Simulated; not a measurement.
Reactions of C2H7NO2Si, SMILES `C=C[Si](N)(O)O`.

Computed with an electronic-structure code on PBE0-D4/def2-TZVP structures; ΔE is electronic, products minus reactants. CCSD(T)/CBS is the MP2 limit (def2-TZVPP, def2-QZVPP) plus CCSD(T) − MP2 in def2-TZVPP, frozen cores. This one scheme is used for every species. DFT in def2-TZVPP. Each species was taken in one conformer, which may not be the lowest.

```json
{"reaction": "`C=C[Si](N)(O)O` + H₂ → `N[SiH](O)O` + `C=C`", "MP2/CBS(def2) (eV)": "-0.07", "PBE0-D4 (eV)": "-0.11"}
{"reaction": "`C=C[Si](N)(O)O` + `CN[Si](N)(F)F` → `CN([Si](N)(O)O)[Si](N)(F)F` + `C=C`", "MP2/CBS(def2) (eV)": "-0.66", "PBE0-D4 (eV)": "-0.63"}
{"reaction": "`C=C[Si](N)(O)O` + H–F → `N[Si](O)(O)F` + `C=C`", "MP2/CBS(def2) (eV)": "-1.59", "PBE0-D4 (eV)": "-1.56"}
{"reaction": "`C=C[Si](N)(O)O` + `CCCCC` → `C=CCCCCC` + `N[SiH](O)O`", "MP2/CBS(def2) (eV)": "0.35", "PBE0-D4 (eV)": "0.39"}
{"reaction": "`C=C[Si](N)(O)O` + NH₃ → `N[Si](N)(O)O` + `C=C`", "MP2/CBS(def2) (eV)": "-0.67", "PBE0-D4 (eV)": "-0.63"}
{"reaction": "`C=C[Si](N)(O)O` + H₂S → `C=C[Si](O)(O)S` + NH₃", "MP2/CBS(def2) (eV)": "-0.04", "PBE0-D4 (eV)": "-0.06"}
{"reaction": "`C=C[Si](N)(O)O` + H–F → `C=C[Si](O)(O)F` + NH₃", "MP2/CBS(def2) (eV)": "-0.93", "PBE0-D4 (eV)": "-0.94"}
{"reaction": "`C=C[Si](N)(O)O` + CH₃OH → `CO[Si](N)(O)O` + `C=C`", "MP2/CBS(def2) (eV)": "-1.18", "PBE0-D4 (eV)": "-1.11"}
{"reaction": "`C=C[Si](N)(O)O` + HCl → `C=C[Si](N)(O)Cl` + H₂O", "MP2/CBS(def2) (eV)": "-0.05", "PBE0-D4 (eV)": "-0.03"}
{"reaction": "`C=C[Si](N)(O)O` + SiH₄ → `C=C[Si](N)(O)[SiH3]` + H₂O", "MP2/CBS(def2) (eV)": "1.30", "PBE0-D4 (eV)": "1.13"}
```

(1) Give the CCSD(T)/CBS values in the same order. (Estimate.)

Largest T1 diagnostic: 0.012, for `C=C[Si](N)(O)[SiH3]`.

Results:

(1) The program gave: -0.13, -0.66, -1.62, 0.37, -0.67, 0.01, -0.96, -1.19, 0.01, 1.26 eV.

Wall-clock times of runs on species here (2 to 21 atoms): PBE0-D4/def2-TZVPP single point (22 runs), 0.05 to 10 s each on 2 to 4 threads, plus one NVIDIA H100 GPU for 8 of the runs; PBE0-D4/def2-TZVP relaxation (22 runs), 0.15 to 68 s each on 2 to 4 threads, plus one NVIDIA H100 GPU for 8 of the runs. They ran on various AMD EPYC, Arm Neoverse and Intel Xeon processors (where recorded). Some hosts and some GPUs were shared with other jobs. The program was a development build.
